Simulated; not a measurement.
Someone meant to run MP2/STO-3G on HO4S, charge -1, singlet, at a GFN2-xTB geometry (a gas-phase anion, which may not be bound at this level).

The program was given this input:
Input:
```yaml
crystal:
  periodic: [false, false, false]
  atoms:
    - {symbol: O, position_ang: [1.38992049, -0.28176098, -0.58148330]}
    - {symbol: S, position_ang: [-0.13445586, 0.02400851, 0.02026324]}
    - {symbol: O, position_ang: [0.12119981, -0.01438956, 1.45858623]}
    - {symbol: O, position_ang: [-0.97063154, -1.05348789, -0.46961795]}
    - {symbol: O, position_ang: [-0.49393968, 1.33543365, -0.48378888]}
    - {symbol: H, position_ang: [1.77890124, -0.27049776, 0.28621944]}
basis:
  gaussian:
    orbitals: STO-3G
total_charge: -1
magnetization: {spin_polarized: false}
correlation: {method: "DLPNO-CCSD(T)"}
```

It wrote (shortened):

```
Error: YAML parse error: error: line 15 column 23: unknown variant `DLPNO-CCSD(T)`, expected one of mp2, rpa, ccsd, ccsd_t, bccd, bccd_t, ccsdt, ccsdt_q, ccsdt_q_b, ccsdtq, fci, sc_nevpt2, fic_nevpt4_sd, fic_mrcisd_q, fic_mrcisd_q_relaxed
  --> <input>:15:23
   |
13 | total_charge: -1
14 | magnetization: {spin_polarized: false}
15 | correlation: {method: "DLPNO-CCSD(T)"}
   |                       ^ unknown variant `DLPNO-CCSD(T)`, expected one of mp2, rpa, ccsd, ccsd_t, bccd, bccd_t, ccsdt, ccsdt_q, ccsdt_q_b, ccsdtq, fci, sc_nevpt2, fic_nevpt4_sd, fic_mrcisd_q, fic_mrcisd_q_relaxed
```

Find the mistake and give the fix.

The input asks for `DLPNO-CCSD(T)`, another program's keyword for a local coupled-cluster method; it is not the intended MP2, and not a method name the program accepts. The program stops before any SCF cycle: `Error: YAML parse error: error: line 15 column 23: unknown variant 'DLPNO-CCSD(T)', expected one of mp2, rpa, ccsd, ccsd_t, bccd, bccd_t, ccsdt, ccsdt_q, ccsdt_q_b, ccsdtq, fci, sc_nevpt2, fic_nevpt4_sd, fic_mrcisd_q, fic_mrcisd_q_relaxed`. Mend: mp2.
```diff
 magnetization: {spin_polarized: false}
-correlation: {method: "DLPNO-CCSD(T)"}
+correlation: {method: mp2}
```
The mended run converges to -688.69684 Eh.
